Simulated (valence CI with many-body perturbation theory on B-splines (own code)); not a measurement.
Values are calculated unless marked as measured or tabulated.
**Rn3+: what the settings do**

Method: configuration interaction combined with many-body perturbation theory (CI+MBPT): five valence electrons over a frozen Dirac-Fock core [Xe] 4f14 5d10, radial functions for each j: 6 s, 6 p, 5 d, 3 f, 1 g, with the one-electron correlation potential Σ1, the two-electron term Σ2, the three-electron term Σ3, Breit, model QED; selected CI, second order for the rest, scaled by the run's own slope (own B-spline code, finite nucleus).

No measured levels were compared; by estimate levels hold to about 250 cm⁻¹ or 0.2 % of their energy and the worst to 1 %, as in measured heavy ions of charge 2 to 7; those with d or f electrons hold less well. Among the levels kept, up to 1200 cm⁻¹ of a level comes from second order outside the variational space, and about a tenth of that is noise between levels of different J, which matters for small intervals.

The reference run has the lowest level (6s^2 6p1/2^2 6p3/2) J=3/2 and an ionisation energy of 38.1383 eV. Its largest variational space holds 10000 state functions.

Levels are named by their leading jj configuration (3d3/2^4 stands for four electrons in 3d with j = 3/2), which in mixed levels can hold well under half, so a name can repeat and another be missing. Letters in brackets count levels of one name in rising energy.

Changed runs:
A. logarithmic knot step 0.27 → 0.2
B. cutoff of virtual states (hartree) 14792 → 4000
C. natural orbitals for correlation on → off; factor on the speed of light 1 → 10; QED terms on → off
D. scale of Σ1 1 → 0 (bad on purpose)

Excitation energies of the reference run in cm⁻¹, and shifts in cm⁻¹:

| Level | Reference | A | B | C | D |
| --- | --- | --- | --- | --- | --- |
| (6s^2 6p1/2 6p3/2^2) J=3/2 | 30326 | +2.4 | -2.1 | -16903 | -1886 |
| (6s^2 6p1/2 6p3/2^2) J=5/2 | 37114 | +2.5 | -2.2 | -23686 | -2047 |
| (6s^2 6p1/2 6p3/2^2) J=1/2 | 47081 | +2.5 | -2.2 | -23574 | -2234 |
| (6s^2 6p3/2^3) J=3/2 | 78360 | +5.1 | -4.4 | -54849 | -4202 |
| (6s^2 6p1/2^2 6d3/2) J=3/2 | 119038 | +6.3 | -1.9 |  | -5779 |
| (6s^2 6p1/2^2 6d5/2) J=5/2 [a] | 122126 | +7.9 | -1.6 | -41544 | -5449 |
| (6s^2 6p1/2^2 7s) J=1/2 | 126651 | +3.7 | -1.2 |  | -6408 |
| (6s^2 6p1/2^2 6d5/2) J=5/2 [b] | 133058 | +8.2 | -1.8 |  | -5719 |
| (6s 6p1/2^2 6p3/2^2) J=3/2 | 141841 | +8.4 | -2.4 |  | -6189 |
| (6s 6p1/2^2 6p3/2^2) J=1/2 | 143467 | +8.8 | -2.0 |  | -5777 |
| (6s^2 6p1/2 6p3/2 6d3/2) J=5/2 [a] | 151663 | +9.3 | -4.2 | -28085 | -7804 |
| (6s^2 6p1/2 6p3/2 6d3/2) J=1/2 | 152399 | +8.5 | -4.1 |  | -7774 |
| Ionisation energy (eV) | 38.1383 | +0.0009 | -0.00022 | +1.9460 | -1.0615 |

A blank means that the level has no clear partner in that run.

Run times: 5 timed runs behind this needed 89 s to 1.9 min of wall time each (median 96 s), on one thread of Intel Xeon 6975P-C (Granite Rapids). The hosts were shared, so the times are rough.
